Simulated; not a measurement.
Spin states of [stibine]+, started from a rough parent molecule geometry. Each multiplicity (2, 4) was relaxed separately, from its own PBE0/def2-TZVP with def2 ECPs geometry; that of the doublet:

```xyz
4

Sb    -0.0015    -0.0064     0.4010
H     -1.0221    -1.2137    -0.1570
H     -0.5414     1.4957    -0.1115
H      1.5649    -0.2756    -0.1325
```

Charge 1. Energies are electronic, without zero-point terms. Only these multiplicities were tried. The multiplicity alone is fixed; the spatial state is the one that the search reached.

**Question.** What spin state does frozen-core CCSD(T)/def2-TZVP with def2 ECPs (unrestricted) prefer here?

**Answer.** Doublet < quartet. The doublet lies lowest; the quartet follows 51.6 kcal/mol above it.

| state | ΔE (kcal/mol) | <S²> of the reference | point group | bonding | Hessian |
|---|---|---|---|---|---|
| doublet | 0.0 | 0.75 | C3v | same bonds | minimum |
| quartet | 51.6 | 3.77 | C2v | lost two Sb–H; formed H–H (bonds: 1 H–H, 1 H–Sb); an H2 unit (H–H 0.76 Å) sits side-on at Sb | minimum |

- doublet: Bond lengths (Å): Sb1–H2 1.667, Sb1–H3 1.667, Sb1–H4 1.667; angles (°): H2–Sb1–H3 110.7, H2–Sb1–H4 110.7, H3–Sb1–H4 110.7.
- quartet: Bonds (Å): Sb1–H4 1.815, H2–H3 0.762; contacts to the H2 unit (Å): Sb1···H2 and Sb1···H3 2.473; angles (°): H2–Sb1–H4 171.1, Sb1–H2–H3 81.1.

Frozen orbitals beyond the core potentials: 4. Spin–orbit coupling is left out, which matters for heavy atoms.
